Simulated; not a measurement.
Reactions of C4H6BNO2, SMILES `OB(O)c1ccc[nH]1`.

Calculated with an electronic-structure code (gas phase, PBE0-D4/def2-TZVP geometries, no zero-point term in ΔE). CCSD(T)/CBS adds triple-zeta CCSD(T) − MP2 to the extrapolated MP2 energy (def2 sets, frozen cores). This one scheme is used for every species. Functionals use def2-TZVPP. B3LYP here is the variant with VWN-RPA as its local correlation; programs differ in this. Elements past krypton have def2 core potentials. For Se, Te outer-core shells are correlated without core-valence functions, which leaves a few kJ/mol of doubt a bond. Scalar relativity is left out up to krypton. Each species was taken in one conformer, which may not be the lowest.

| reaction | CCSD(T)/CBS(def2) (eV) |
| --- | --- |
| `OB(O)c1ccc[nH]1` + HCl → `OB(O)Cl` + `c1cc[nH]c1` | ? |
| `OB(O)c1ccc[nH]1` + `CCS` → `CCSB(O)O` + `c1cc[nH]c1` | ? |
| `OB(O)c1ccc[nH]1` + `[SiH3][TeH]` → `OB(O)[Te][SiH3]` + `c1cc[nH]c1` | 0.00 |
| `OB(O)c1ccc[nH]1` + `O[SiH3]` → `OB(O)O[SiH3]` + `c1cc[nH]c1` | -0.90 |
| `OB(O)c1ccc[nH]1` + HCl → `Clc1ccc[nH]1` + `OBO` | 1.09 |
| `OB(O)c1ccc[nH]1` + `FC(F)(F)[SeH]` → `OB(O)[Se]C(F)(F)F` + `c1cc[nH]c1` | -0.17 |

Fill in the missing values. (Estimate.)

The calculation gave: `OB(O)c1ccc[nH]1` + HCl → `OB(O)Cl` + `c1cc[nH]c1`: -0.42 eV; `OB(O)c1ccc[nH]1` + `CCS` → `CCSB(O)O` + `c1cc[nH]c1`: -0.22 eV.

Largest T1 diagnostic: 0.013, for `OBO`.

Wall-clock times of runs on species here (2 to 14 atoms): PBE0-D4/def2-TZVPP single point (14 runs), 0.2 to 10 s each on 2 to 4 threads, plus one NVIDIA H100 GPU for 3 of the runs; PBE0-D4/def2-TZVP vibrational analysis (10 runs), 1.5 s to 4 min each on 2 to 4 threads. They ran on various AMD EPYC, Arm Neoverse and Intel Xeon processors (where recorded). Some hosts and some GPUs were shared with other jobs. The program was a development build.
